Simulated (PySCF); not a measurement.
Ge(Et)(OH)3 (C2H8GeO3), SMILES C[CH2][Ge]([OH])([OH])[OH]. Atoms are numbered in the order given.

```xyz
14

C     -2.5128     0.3683     0.3967
C     -1.2812    -0.2623     1.0539
Ge     0.3158    -0.0496    -0.0425
O      0.7619     1.6472    -0.3374
O      1.6452    -0.9262     0.7607
O      0.1214    -0.6334    -1.7117
H     -2.3675     1.4477     0.2317
H     -2.7103    -0.0839    -0.5877
H     -3.4134     0.2396     1.0180
H     -1.0720     0.1834     2.0406
H     -1.4195    -1.3425     1.2255
H      0.7565     2.1702     0.4747
H      2.4931    -0.7683     0.3224
H      0.1647    -1.5972    -1.7612
```
Charge 0, spin multiplicity 1.

Coordinates come from a B3LYP-D3(BJ)/def2-SVP optimisation. The values are those of a single conformer.

Method: PySCF with PBE/def2-TZVP.

ESP charges are fitted to the potential on shells at 1.4 to 2.0 van der Waals radii. Atomic charges (e):

```csv
atom,Löwdin,IAO,ESP fit,Mulliken,meta-Löwdin
C1,…,-0.42,-0.38,-0.36,-0.34
C2,-0.43,-0.54,-0.06,-0.30,-0.43
Ge3,…,1.37,0.81,0.63,1.28
O4,-0.21,-0.74,-0.62,-0.50,-0.71
O5,-0.22,-0.75,-0.75,-0.51,-0.72
O6,-0.21,-0.75,-0.61,-0.50,-0.71
H7,0.12,0.15,0.11,0.12,0.12
H8,0.13,0.15,0.11,0.13,0.12
H9,0.12,0.15,0.11,0.12,0.12
H10,…,0.16,0.05,0.12,0.13
H11,…,0.16,0.07,0.13,0.13
H12,0.16,0.36,0.37,0.30,0.34
H13,0.16,0.36,0.42,0.31,0.34
H14,0.16,0.36,0.37,0.30,0.34
```

Q: Some entries are withheld; supply them. (The exact figures need the calculation; the answer reports its results.)

A: 
- C1, Löwdin: -0.34
- Ge3, Löwdin: 0.25
- H10, Löwdin: 0.14
- H11, Löwdin: 0.15
